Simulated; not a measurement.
Isoelectronic series with 81 electrons, all held in the configuration [Hg] 6p1, which need not be the ground one along the series. Method: scalar-relativistic Kohn-Sham, PBEsol, spin-unpolarised, spherical densities, finite nucleus; Fermi nuclear charge, rms radius of each element as measured or else 0.836 A^(1/3) + 0.57 fm; computed with a radial shooting solver on a logarithmic mesh with Libxc functionals. Total energies (hartree) and orbital eigenvalues (eV):

ion    E (hartree)         6p         6s         5d
Tl     -20235.2234    -2.3627    -9.5876   -15.4846
Rn5+   -23535.7670   -55.3584   -73.4391  -102.1566
Pa10+  -27160.8196  -137.5023  -167.7704  -227.3590
Cm15+  -31129.6927  -243.9676  -289.0006  -385.0638
Md20+  -35468.6891  -373.4627  -436.8651  -573.4437
Sg25+  -40210.2229  -525.5432  -612.1324  -791.6926
Rg30+  -45395.3274  -700.1371  -816.2663  -1039.426
Lv35+  -51077.6346  -897.3803  -1051.415  -1316.471

Cost: 8 timed runs behind this took 0.11 to 0.12 s of wall time each (median 0.12 s), on one thread (processor not recorded).
